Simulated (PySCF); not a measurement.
**A survey of 19F NMR shifts**

In vacuum, fast rotation and ring inversion assumed for equivalent nuclei, a single conformation, non-relativistic. Coordinates at the GFN2-xTB level; PBE0/pcSseg-1 with gauge-including orbitals; PySCF 2.14.0 with density-fitted response routines.

Shieldings were converted by a linear fit to measured shifts: 19F: δ = 146.13 − 0.903σ +14.6 on sp3 carbon (rms 6.0 ppm, 223 shifts, 7.0 ppm with the 5 outliers that the fit left out vs CFCl3, solution or neat liquid). A few per cent of atoms miss by over 2 rms, more outside the fitted compound classes.

Task: Give the 19F shifts of `FC(F)[C@H]1C=C1[SiH2]CCl`, `C[C@@H](CF)C(F)(F)[SiH3]`, `CCC[SiH2]C(F)(F)F`, `CO[C@@H]1[C@H]([SiH3])[C@H]1OC(F)F`.

Result: 
```
                                                              compound                    environment  δ (ppm)
          [F:1][CH:2]([F:3])[C@H:4]1[CH:5]=[C:6]1[SiH2:7][CH2:8][Cl:9]    F3: fluorine of a CF2 group   -112.3
          [F:1][CH:2]([F:3])[C@H:4]1[CH:5]=[C:6]1[SiH2:7][CH2:8][Cl:9]    F1: fluorine of a CF2 group   -112.7
              [CH3:1][C@@H:2]([CH2:3][F:4])[C:5]([F:6])([F:7])[SiH3:8]    F6: fluorine of a CF2 group   -101.7
              [CH3:1][C@@H:2]([CH2:3][F:4])[C:5]([F:6])([F:7])[SiH3:8]    F7: fluorine of a CF2 group   -108.4
              [CH3:1][C@@H:2]([CH2:3][F:4])[C:5]([F:6])([F:7])[SiH3:8]  F4: fluorine on an sp3 carbon   -228.3
                                                     CCC[SiH2]C(F)(F)F   fluorine of a CF3 group (×3)    -57.6
[CH3:1][O:2][C@@H:3]1[C@H:4]([SiH3:5])[C@H:6]1[O:7][CH:8]([F:9])[F:10]    F9: fluorine of a CF2 group    -81.7
[CH3:1][O:2][C@@H:3]1[C@H:4]([SiH3:5])[C@H:6]1[O:7][CH:8]([F:9])[F:10]   F10: fluorine of a CF2 group    -85.6
```

Task: Order these by 19F shift, lowest first.
A. O=C1C=C(Cl)C(=O)C=C1F
B. CC(C)[Si@@H](C=O)[C@@H](C)F
C. CC[SiH2]CC(F)(F)F
D. CO[Si@@H]1CC[C@@H]1[C@@H](C)F
E. C[SiH2]OC/C(C)=C\CF
F. COC/C(=C\CF)[SiH2]C

Result: F (-225.2 ppm, fluorine on an sp3 carbon), B (-216.2 ppm, fluorine on an sp3 carbon), E (-203.7 ppm, fluorine on an sp3 carbon), D (-162.4 ppm, fluorine on an sp3 carbon), A (-104.8 ppm, vinylic fluorine), C (-58.7 ppm, fluorine of a CF3 group).

Cost: 10 timed runs behind this (PBE0/pcSseg-1 NMR shielding; inputs of 12 to 22 atoms) needed 23 to 88 s of wall time each (median 65 s), on one thread of various Arm Neoverse and Intel Xeon processors. The hosts were shared, so the times are rough.
